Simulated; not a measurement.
Isolated molecules relaxed with PBE0-D4/def2-TZVP; ΔE leaves out vibrations. CCSD(T)/CBS adds triple-zeta CCSD(T) − MP2 to the extrapolated MP2 energy (def2 sets, frozen cores). Functionals use def2-TZVPP. Elements past krypton have def2 core potentials. For W outer-core shells are correlated without core-valence functions, which leaves a few kJ/mol of doubt a bond. One conformer a species, not always the lowest.

Reaction (redistribution): `[CH3][W](=[O])(=[O])[Cl]` + `CN([SiH3])[SiH2]F` → `[CH3][W](=[O])(=[O])[F]` + `CN([SiH3])[SiH2]Cl`

`[CH3][W](=[O])(=[O])[Cl]`:

Cartesian coordinates in Å:
```
C -0.642 0.903 0.179
W 0.512 -0.805 -0.219
O -0.589 -2.095 -0.161
O 1.030 -0.614 -1.824
Cl 2.218 -1.008 1.261
H -1.058 0.827 1.189
H -1.465 1.002 -0.532
H -0.006 1.790 0.107
```

`CN([SiH3])[SiH2]F`:

```xyz
13

C    -0.574    0.558    1.287
N    -0.047    0.081    0.007
Si   -0.911   -1.232   -0.725
Si    1.430    0.711   -0.565
F     2.703    0.078    0.177
H    -0.118    1.514    1.560
H    -0.380   -0.150    2.100
H    -1.655    0.718    1.227
H    -2.321   -0.826   -0.972
H    -0.940   -2.422    0.170
H    -0.239   -1.579   -2.000
H     1.568    0.390   -2.001
H     1.484    2.161   -0.266
```

`[CH3][W](=[O])(=[O])[F]`:

```xyz
8

C    -0.082   -0.924   -0.593
W     0.067    0.843    0.534
O    -0.071    0.338    2.149
O     1.654    1.387    0.274
F    -1.237    2.066    0.019
H    -1.067   -1.375   -0.435
H     0.683   -1.643   -0.294
H     0.052   -0.692   -1.654
```

`CN([SiH3])[SiH2]Cl`:

Cartesian coordinates in Å:
```
C 0.223 -1.479 -0.233
N 0.103 -0.025 -0.113
Si 1.127 0.735 1.061
Si -1.195 0.744 -0.910
Cl -3.017 0.384 -0.001
H 1.275 -1.779 -0.249
H -0.228 -1.828 -1.166
H -0.269 -2.002 0.593
H 2.549 0.445 0.732
H 0.871 2.195 1.023
H 0.869 0.213 2.432
H -0.980 2.206 -0.890
H -1.328 0.193 -2.278
```

```tsv
species	PBE0 energy (Eh)
`[CH3][W](=[O])(=[O])[Cl]`	-717.56125
`CN([SiH3])[SiH2]F`	-776.24278
`[CH3][W](=[O])(=[O])[F]`	-357.29034
`CN([SiH3])[SiH2]Cl`	-1136.49972
```

(1) Work out ΔE.

Largest T1 diagnostic among the species: 0.023, so the coupled-cluster value is less sure than usual.

Results:

(1) ΔE = (-357.29034) + (-1136.49972) − (-717.56125) − (-776.24278) = 0.01397 Eh = +36.7 kJ/mol. CCSD(T)/CBS gives +47.2 kJ/mol.

From PBE to PBE0 (25 % exact exchange), in def2-TZVPP and without D4, ΔE moves by +4.1 kJ/mol. In def2-TZVPP, CCSD(T) changes the Hartree–Fock value by +3.2 kJ/mol (the triples alone add +1.7 kJ/mol) and MP2 changes it by +14.1 kJ/mol.

Wall-clock times of runs on species here (8 to 13 atoms): PBE0-D4/def2-TZVPP single point (4 runs), 1.7 to 5.5 s each; PBE0-D4/def2-TZVP relaxation (4 runs), 13 to 75 s each; PBE0-D4/def2-TZVP vibrational analysis (3 runs), 67 s to 3.2 min each; CCSD(T)/def2-TZVPP single point (4 runs), 78 s to 6.7 min each. They ran on 4 threads of various AMD EPYC, Arm Neoverse and Intel Xeon processors. The hosts were shared with other jobs. The program was a development build.
